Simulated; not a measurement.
Isoelectronic series with 12 electrons, each ion in its NIST ground configuration. Method: Dirac Kohn-Sham, PBE, spin-unpolarised, spherical densities, point nucleus; computed with a radial shooting solver on a logarithmic mesh with Libxc functionals. Total energies (hartree) and mean radii <r> (bohr):

Mg: configuration [Ne] 3s2; E (hartree) -200.27996; 3s1/2 3.150; 2p3/2 0.6902; 2p1/2 0.6879; 2s1/2 0.6971
Cl5+: configuration [Ne] 3s2; E (hartree) -454.19720; 3s1/2 1.310; 2p3/2 0.4041; 2p1/2 0.4018; 2s1/2 0.4416
Ti10+: configuration [Ne] 3s2; E (hartree) -815.77847; 3s1/2 0.8643; 2p3/2 0.2867; 2p1/2 0.2841; 2s1/2 0.3215
Co15+: configuration [Ne] 3s2; E (hartree) -1286.22637; 3s1/2 0.6477; 2p3/2 0.2223; 2p1/2 0.2193; 2s1/2 0.2520
Ge20+: configuration [Ne] 3s2; E (hartree) -1867.33138; 3s1/2 0.5178; 2p3/2 0.1815; 2p1/2 0.1781; 2s1/2 0.2066
Rb25+: configuration [Ne] 3s2; E (hartree) -2561.39264; 3s1/2 0.4307; 2p3/2 0.1533; 2p1/2 0.1494; 2s1/2 0.1746
Mo30+: configuration [Ne] 3s2; E (hartree) -3371.25252; 3s1/2 0.3681; 2p3/2 0.1326; 2p1/2 0.1282; 2s1/2 0.1508
Ag35+: configuration [Ne] 3s2; E (hartree) -4300.36074; 3s1/2 0.3206; 2p3/2 0.1167; 2p1/2 0.1119; 2s1/2 0.1322
Te40+: configuration [Ne] 3s2; E (hartree) -5352.86215; 3s1/2 0.2834; 2p3/2 0.1042; 2p1/2 0.09890; 2s1/2 0.1174
La45+: configuration [Ne] 3s2; E (hartree) -6533.7122; 3s1/2 0.2532; 2p3/2 0.09403; 2p1/2 0.08823; 2s1/2 0.1052
Sm50+: configuration [Ne] 3s2; E (hartree) -7848.8281; 3s1/2 0.2283; 2p3/2 0.08561; 2p1/2 0.07929; 2s1/2 0.09493
Ho55+: configuration [Ne] 3s2; E (hartree) -9305.2878; 3s1/2 0.2073; 2p3/2 0.07852; 2p1/2 0.07167; 2s1/2 0.08618
Hf60+: configuration [Ne] 3s2; E (hartree) -10911.5959; 3s1/2 0.1892; 2p3/2 0.07246; 2p1/2 0.06506; 2s1/2 0.07859
Ir65+: configuration [Ne] 3s2; E (hartree) -12678.0445; 3s1/2 0.1735; 2p3/2 0.06722; 2p1/2 0.05924; 2s1/2 0.07192
Pb70+: configuration [Ne] 3s2; E (hartree) -14617.2116; 3s1/2 0.1597; 2p3/2 0.06264; 2p1/2 0.05406; 2s1/2 0.06598
Fr75+: configuration [Ne] 3s2; E (hartree) -16744.6695; 3s1/2 0.1474; 2p3/2 0.05859; 2p1/2 0.04939; 2s1/2 0.06064
U80+: configuration [Ne] 3s2; E (hartree) -19080.0179; 3s1/2 0.1362; 2p3/2 0.05500; 2p1/2 0.04513; 2s1/2 0.05578
Bk85+: configuration [Ne] 3s2; E (hartree) -21648.4481; 3s1/2 0.1261; 2p3/2 0.05178; 2p1/2 0.04120; 2s1/2 0.05131
No90+: configuration [Ne] 3s2; E (hartree) -24483.2127; 3s1/2 0.1168; 2p3/2 0.04887; 2p1/2 0.03754; 2s1/2 0.04716

Timing: 19 timed runs behind this took 0.05 to 0.07 s of wall time each (median 0.05 s), on one thread (processor not recorded).
